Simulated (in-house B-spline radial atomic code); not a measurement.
Inner levels of darmstadtium as electrons are removed. A shift is the extra binding of the orbital against the neutral atom ([Rn] 5f14 6d9 7s1). The density at the nucleus is averaged over the nuclear charge. Computed with a B-spline radial code for spherical atoms: Dirac-Hartree-Fock, average of the configuration, finite nuclei.

For ions that NIST doesn't list, the configuration is carried over from the isoelectronic series.

```tsv
ion	configuration	shift of 1s1/2 (eV)	radius of 1s1/2 (bohr)	Σ<r²> (bohr²)	change of density at nucleus (bohr⁻³)
Ds103+	[He] 2s2 2p3	14680.1	0.010138	0.010416	-1.71713e+06
Ds104+	[He] 2s2 2p2	15544.4	0.010132	0.008342	-1.80734e+06
Ds105+	[He] 2s2 2p1	16415.4	0.010126	0.0063075	-1.89939e+06
Ds106+	[He] 2s2	?	?	?	?
Ds107+	[He] 2s1	?	?	?	?
Ds108+	1s2	19020.1	0.010113	0.00029692	-5.99e+06
Ds109+	1s1	21657.9	0.010059	0.00014688	-1.50472e+07
```

(1) Fill in the row of Ds106+.

(2) Fill in the row of Ds107+.

Results:

(1) shift of 1s1/2 (eV): 17293; radius of 1s1/2 (bohr): 0.010119; Σ<r²> (bohr²): 0.0043121; change of density at nucleus (bohr⁻³): -1.99332e+06.

(2) shift of 1s1/2 (eV): 18153.8; radius of 1s1/2 (bohr): 0.010119; Σ<r²> (bohr²): 0.0022906; change of density at nucleus (bohr⁻³): -3.97675e+06.

Run times: 8 timed runs behind this needed 0.12 to 2.3 s of wall time each (median 0.41 s), on one thread (processor not recorded).
